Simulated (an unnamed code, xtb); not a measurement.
Species: TiF3 (charge 0, doublet). The spin state was set by rule; other spins were not relaxed. SMILES: [F][Ti]([F])[F]

Atoms: Ti1, F2, F3, F4. Bonds: Ti1-F2, Ti1-F3, Ti1-F4.

Optimised bond lengths (Å) and angles (degrees) at several levels: GFN-FF with xtb; GFN1-xTB with xtb; GFN2-xTB with xtb; B3LYP-D3(BJ)/def2-TZVP with the unnamed code.

| coordinate | GFN-FF | GFN1-xTB | GFN2-xTB | B3LYP-D3(BJ)/def2-TZVP |
|---|---|---|---|---|
| Ti1-F2 | 1.680 | 1.665 | 1.693 | … |
| F2-Ti1-F3 | 120.0 | 120.0 | 119.9 | … |

Question: Complete the blanks.

Answer: 
- Ti1-F2, B3LYP-D3(BJ)/def2-TZVP: 1.780
- F2-Ti1-F3, B3LYP-D3(BJ)/def2-TZVP: 120.0
